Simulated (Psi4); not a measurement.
Here is a job for Psi4.
```
memory 2 GB

molecule {
0 2
  Si    0.00172380    0.00046639    0.05606838
  H    -0.01025152    1.41163100   -0.27334508
  H     1.21691602   -0.70748096   -0.29344641
  H    -1.23079768   -0.71067955   -0.21816587
}

set basis def2-tzvp
set reference uhf
set freeze_core true

energy('ccsd')
print_variables()
```

Task: What does this run give for the nuclear repulsion energy, MP2 correlation energy, coupled-cluster correlation energy (without the perturbative part), total energy, SCF-reference <S^2>, number of basis functions?

Result: 
```yaml
nuclear_repulsion_energy: 15.9851 Eh
MP2 correlation energy: -0.1079 Eh
coupled-cluster correlation energy (without the perturbative part): -0.1352 Eh
total_energy: -290.7690 Eh
SCF-reference <S^2>: 0.757
number_of_basis_functions: 55
```

These values belong to the state on which the SCF converged, which isn't shown to be the lowest.
